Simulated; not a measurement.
Saddle point of CH₅BOS, singlet (CH₅BOS ([CH3][B]([OH])[SH]) → CH₃BO ([CH3][B][O]) + H₂S; bonds formed: S2–H4; bonds broken: B1–S2, O3–H4), PBE0-D4/def2-TZVP structure:

B1  (-0.170, 0.344, -0.399)
S2  (-1.618, -1.176, 0.438)
O3  (-1.063, 1.073, -0.925)
H4  (-1.878, 0.108, -0.381)
C5  (1.329, 0.094, -0.136)
H6  (-1.704, -0.522, 1.608)
H7  (1.635, -0.873, -0.544)
H8  (1.931, 0.881, -0.597)
H9  (1.538, 0.071, 0.936)
(Å)

Energies are electronic, without zero-point energy. Barriers and step energies count from the start structure reached by relaxing down the imaginary mode; all methods use the PBE0-D4 structures, on which another method's saddle can fall below an end. Program: an electronic-structure code. Basis: def2-TZVPP, with def2-QZVPP for the basis limit. Cores are frozen in the correlated methods. B3LYP uses VWN-RPA correlation. Extrapolation: Hartree–Fock as exp(−7.88 √X), correlation as X^−2.97.

```csv
method,barrier (eV),step energy (eV)
SPW92,1.698,1.282
PBE-D4,1.735,0.979
BLYP-D4,1.751,0.734
r2SCAN-D4,?,1.052
B97M-V,2.071,0.976
PBE0-D4,1.996,1.109
B3LYP-D4,1.968,0.867
r2SCAN0-D4,2.088,1.142
BHLYP-D4,2.265,1.003
CAM-B3LYP-D4,2.078,0.924
wB97X-V,2.128,1.014
wB97M-V,?,0.958
B2PLYP,2.003,0.850
PBE-QIDH,2.124,1.119
RPA on PBE,2.024,0.851
HF,?,0.908
MP2,2.016,0.932
CCSD,2.223,0.944
CCSD(T),2.091,0.934
```

**Question.** Fill in the withheld barriers. (To be estimated.)

**Answer.** By the calculation: HF 2.648; wB97M-V 2.052; r2SCAN-D4 1.908 eV. Each is the energy of the saddle less that of the start structure, by the same method.

For comparison, the barrier by CCSD(T) at an estimated basis limit (MP2 extrapolated from triple and quadruple zeta, plus CCSD(T) − MP2 in triple zeta) is 2.088 eV.

The T1 diagnostic stays at or below 0.016.

Labels in which every atom is bracketed show which atoms are joined, not bond orders.

For scale, one of the runs: CCSD(T)/def2-TZVPP, 205 basis functions, launched by `dft run in.yaml --threads 4 --pin off --events-out ev --progress --plain --max-ram 9574MiB`. Hardware: 4 CPU threads of an Arm Neoverse V2, shared host. Wall time 40 s; peak host memory 2.7 GiB.
